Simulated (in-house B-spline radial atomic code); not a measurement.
## Np⁵⁺: [Ar] (3d3/2)3 (3d5/2)6 4s2 4p6 4d10 4f14 5s2 5p6 5d10 5f3 6s2 6p6 (with a hole in an inner shell)

Method: Dirac-Hartree-Fock, average of the jj configuration, Fermi nucleus of rms radius 5.74355 fm. Calculated with an all-electron radial atomic-structure program (B-spline basis).

Effective charges: Z_r = [3n² - l(l+1)]/(2<r>) from the radius, Z_e = n√(-2ε) from the energy, and Slater's rules. Values are occupation-weighted means over j. An effective charge above Z reflects the relativistic contraction of the inner shells.

| shell | electrons | ε (eV) | <r> (bohr) | Z_r | Z_e | Slater |
| --- | --- | --- | --- | --- | --- | --- |
| 1s | 2 | -119730 | 0.01344 | 111.61 | 93.81 | 92.70 |
| 2s | 2 | -22790 | 0.05557 | 107.98 | 81.86 | 88.85 |
| 2p | 6 | -19269 | 0.05186 | 96.42 | 75.27 | 88.85 |
| 3s | 2 | -5951 | 0.1442 | 93.59 | 62.74 | 81.75 |
| 3p | 6 | -4943.6 | 0.1477 | 84.62 | 57.19 | 81.75 |
| 3d | 9 | -3925.4 | 0.1364 | 76.96 | 50.96 | 72.20 |
| 4s | 2 | -1631.6 | 0.3121 | 76.90 | 43.80 | 66.10 |
| 4p | 6 | -1291 | 0.3333 | 69.01 | 38.96 | 66.10 |
| 4d | 10 | -905.68 | 0.3464 | 60.62 | 32.64 | 54.85 |
| 4f | 14 | -520.48 | 0.3399 | 52.96 | 24.74 | 43.45 |
| 5s | 2 | -427.72 | 0.6485 | 57.83 | 28.03 | 36.35 |
| 5p | 6 | -316.17 | 0.7205 | 50.66 | 24.10 | 36.35 |
| 5d | 10 | -182.43 | 0.8396 | 41.09 | 18.31 | 22.85 |
| 6s | 2 | -114.4 | 1.39 | 38.84 | 17.40 | 13.70 |
| 6p | 6 | -81.595 | 1.619 | 32.73 | 14.69 | 13.70 |
| 5f | 3 | -67.523 | 1.156 | 27.24 | 11.14 | 15.30 |

The least bound orbital is 5f7/2 at -67.09 eV, while the most diffuse is 6p3/2 (<r> = 1.676 bohr against 1.164 bohr): energy order and size order differ. The part-filled 3d shell lies below the filled 6p shell in orbital energy.

For the 1s electron the small component carries 13.1 % of the norm, the zero-frequency Breit interaction raises the level by 531.2 eV, self-energy by 365.8 eV, and vacuum polarisation lowers it by 92.7 eV.

Cost: the calculation behind this took 1.4 s of wall time on one thread (processor not recorded).
